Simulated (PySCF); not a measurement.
Match each property card to its molecule.

Structures:
1. `[SiH3]O[SiH2]NC1CC1`
2. `C#C[Si@@]([SiH3])(P)CC`
3. `C[O][W](=[S])([O]C)([O]C)[O]C`

Card P (geometry GFN2-xTB):
- Rotational constants A, B, C: 2.976, 0.932, 0.771 GHz
- Static isotropic polarisability (CAM-B3LYP/def2-SVPD): 94.3 au
- Lowest singlet excitation (TDDFT CAM-B3LYP/def2-SVPD): 5.94 eV (209 nm, f = 0.013)
- 13C chemical shifts (computed TMS as zero) by class (GIAO PBE0/pcSseg-1): 27.4 (1 C), 9.5 (2 C) ppm
- Dipole moment (CAM-B3LYP/def2-SVPD): 1.15 D
- Lowest triplet excitation (Tamm–Dancoff) (TDA CAM-B3LYP/def2-SVPD): 5.73 eV
- Strongest line among the 8 lowest singlet transitions (TDDFT CAM-B3LYP/def2-SVPD): S2 at 6.08 eV (204 nm, f = 0.025)

Card Q (geometry GFN2-xTB):
- Rotational constants A, B, C: 1.193, 1.087, 0.942 GHz
- Static isotropic polarisability (wB97X-D/def2-SVPD): 130.1 au
- 13C chemical shifts (computed TMS as zero) by class (GIAO PBE0/pcSseg-1): 106.1 (1 C), 92.8 (1 C), 14.4 (1 C), 10.7 (1 C) ppm
- Lowest singlet excitation (TDDFT wB97X-D/def2-SVPD): 5.89 eV (211 nm, f = 0.030)
- Strongest line among the 8 lowest singlet transitions (TDDFT wB97X-D/def2-SVPD): S6 at 6.84 eV (181 nm, f = 0.133)
- Point group: C1
- HOMO energy (wB97X-D/def2-SVPD): -9.00 eV

Card R (geometry PBE0-D3(BJ)/def2-SVP):
* Rotational constants A, B, C: 0.886, 0.777, 0.706 GHz
* Static isotropic polarisability (PBE0/def2-SVPD): 142.2 au
* 13C chemical shifts (computed TMS as zero) by class (GIAO PBE0/pcSseg-1 (def2-TZVP on W)): 65.6 (4 C) ppm
* Lowest singlet excitation (TDDFT PBE0/def2-SVPD): 3.45 eV (359 nm, f = 0.002)
* HOMO energy (PBE0/def2-SVPD): -7.10 eV
* Dipole moment (PBE0/def2-SVPD): 4.00 D

All species are isolated and taken at one optimised geometry (atoms past krypton carry core potentials, spin–orbit coupling is left out); the electronic structure was computed with PySCF and density fitting. NMR classes are plain means over equivalent atoms (diastereotopic ones count apart unless rotation or inversion swaps them), as if these changed places fast.

Problem. Which card belongs to which structure?

Solution. P = 1, Q = 2, R = 3. What ties each card to its structure:
- 1 (card P), C3H11NOSi2, monoisotopic mass 133.0 u, 7 heavy atoms: 3 C in 2 classes; the least shielded carbon (27.4 ppm) is an sp3 carbon bound to nitrogen; an asymmetric top with C = 0.771 GHz; polarisability 94.3 au for 72 electrons; dipole 1.15 D.
- 2 (card Q), C4H11PSi2, monoisotopic mass 146.0 u, 7 heavy atoms: 4 C in 4 classes; the least shielded carbon (106.1 ppm) is a terminal alkyne carbon; an asymmetric top with C = 0.942 GHz, the highest such constant on the cards; polarisability 130.1 au for 78 electrons.
- 3 (card R), C4H12O4SW, monoisotopic mass 340.0 u, 10 heavy atoms: 4 C in 1 class; an asymmetric top with C = 0.706 GHz, the lowest such constant on the cards; polarisability 142.2 au for 158 electrons; dipole 4.00 D.

Wall time of the runs: PBE0/pcSseg-1 NMR shielding (2 runs, 18 atoms), 32 to 68 s each; TDDFT CAM-B3LYP/def2-SVPD (18 atoms), 71 s; PBE0/pcSseg-1 W:def2-TZVP NMR shielding (22 atoms), 1.7 min; TDDFT wB97X-D/def2-SVPD (18 atoms), 2 min; TDDFT PBE0/def2-SVPD (22 atoms), 3 min; PBE0-D3(BJ)/def2-SVP geometry optimisation (22 atoms), 24 min. They ran on one thread of Arm Neoverse N1 or Arm Neoverse V1. This isn't a like-for-like benchmark. The hosts were shared with other jobs.
